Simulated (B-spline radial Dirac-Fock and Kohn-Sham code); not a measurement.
EELS cross sections of the Am P1 edge

System: atomic americium, configuration [Rn] 5f7 7s2. Calculated with a B-spline atomic structure program, using the first Born approximation with generalised oscillator strengths from a Dirac-Hartree-Slater potential (longitudinal and transverse terms; continuum final states only, so no white lines or fine structure). The edge is taken at 54.53 eV (orbital energy of the model).

Generalised oscillator strength df/dE of the whole subshell in 10⁻³ per eV, against momentum transfer:

```csv
q (1/a₀),30 eV above,50 eV above,100 eV above,250 eV above
0.0400,0.987,0.640,0.378,0.180
0.0695,1.01,0.647,0.379,0.180
0.121,1.07,0.669,0.383,0.180
0.210,1.26,0.738,0.393,0.181
0.365,1.87,0.969,0.430,0.183
0.634,4.03,1.87,0.575,0.192
1.10,11.6,6.04,1.37,0.225
1.91,18.8,17.9,6.52,0.466
3.33,1.21,3.87,9.41,4.26
5.78,0.0106,0.0264,0.211,1.76
10.0,0.00194,0.00330,0.0125,0.0464
17.5,0.000140,0.000171,0.000270,0.000581
30.3,2.10e-06,2.61e-06,3.72e-06,6.62e-06
```

As q goes to zero the values tend to the optical oscillator strength. At 250 eV above the edge the largest value on this grid is at q = 3.33 per a₀; a free electron at rest would take up the loss of 305 eV at q = 4.73 per a₀, where the Bethe ridge forms once the loss is well above the edge energy.
